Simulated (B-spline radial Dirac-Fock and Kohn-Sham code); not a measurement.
**X-ray scattering factor of Mn²⁺**

System: the Mn²⁺ ion, configuration [Ar] 3d3 4s2 (not the ground configuration).

Input of the calculation (task.json; shells as n, l, electrons):

```json
{"items": [{
  "Z": 25,
  "q": 2,
  "cfg": [[1, 0, 2], [2, 0, 2], [2, 1, 6], [3, 0, 2], [3, 1, 6], [3, 2, 3], [4, 0, 2]],
  "A": 55,
  "rrms": 3.7057,
  "do": ["scatter"],
  "s": [0.0, 0.05, 0.1, 0.15, 0.2, 0.25, 0.3, 0.35, 0.4, 0.45, 0.5, 0.6, 0.7, 0.8, 0.9, 1.0, 1.1, 1.2, 1.4, 1.6, 1.8, 2.0, 2.5, 3.0, 3.5, 4.0, 5.0, 6.0],
  "pz": [0, 0.1, 0.13, 0.18, 0.25, 0.33, 0.45, 0.6, 0.81, 1.1, 1.5, 2.0, 2.7, 3.6, 4.9, 6.6, 8.9, 12.0, 16.0, 22.0, 29.0],
  "hv_scatter": [1000, 5000, 8047.8, 17479.3, 20000, 30000, 200000, 500000]
}]}
```

Command: `python xray_run.py task.json out`

The computed values come from a radial B-spline solver: configuration-average Dirac-Fock orbitals. f₀ is the Fourier transform of the spherical electron density, S the Waller-Hartree incoherent function, and s = sin θ/λ. The electron scattering factor follows from the Mott-Bethe formula f_e = 0.023934 Å⁻¹·(Z − f₀)/s².

| s (Å⁻¹) | f₀ | S | f_e (Å) |
| --- | --- | --- | --- |
| 0 | 23.000 | 0.000 | – |
| 0.05 | 22.560 | 0.650 | 23.357 |
| 0.1 | 21.403 | 2.079 | 8.610 |
| 0.15 | 19.879 | 3.511 | 5.447 |
| 0.2 | 18.293 | 4.753 | 4.013 |
| 0.25 | 16.792 | 5.925 | 3.143 |
| 0.3 | 15.405 | 7.073 | 2.552 |
| 0.35 | 14.122 | 8.163 | 2.125 |
| 0.4 | 12.938 | 9.165 | 1.804 |
| 0.45 | 11.859 | 10.077 | 1.553 |
| 0.5 | 10.894 | 10.910 | 1.350 |
| 0.6 | 9.322 | 12.367 | 1.042 |
| 0.7 | 8.189 | 13.564 | 0.821 |
| 0.8 | 7.392 | 14.530 | 0.658 |
| 0.9 | 6.815 | 15.316 | 0.537 |
| 1 | 6.361 | 15.975 | 0.446 |
| 1.1 | 5.967 | 16.550 | 0.376 |
| 1.2 | 5.595 | 17.068 | 0.323 |
| 1.4 | 4.869 | 17.978 | 0.246 |
| 1.6 | 4.167 | 18.746 | 0.195 |
| 1.8 | 3.527 | 19.382 | 0.159 |
| 2 | 2.981 | 19.897 | 0.132 |
| 2.5 | 2.044 | 20.783 | 0.088 |
| 3 | 1.564 | 21.314 | 0.062 |
| 3.5 | 1.319 | 21.678 | 0.046 |
| 4 | 1.170 | 21.956 | 0.036 |
| 5 | 0.956 | 22.361 | 0.023 |
| 6 | 0.770 | 22.621 | 0.016 |

f₀ starts at the number of electrons, 23, and has fallen to half at s ≈ 0.47 Å⁻¹. The sum of ⟨r²⟩ over the electrons is 24.70 bohr². For an ion f_e diverges as s goes to zero, because of the net charge.
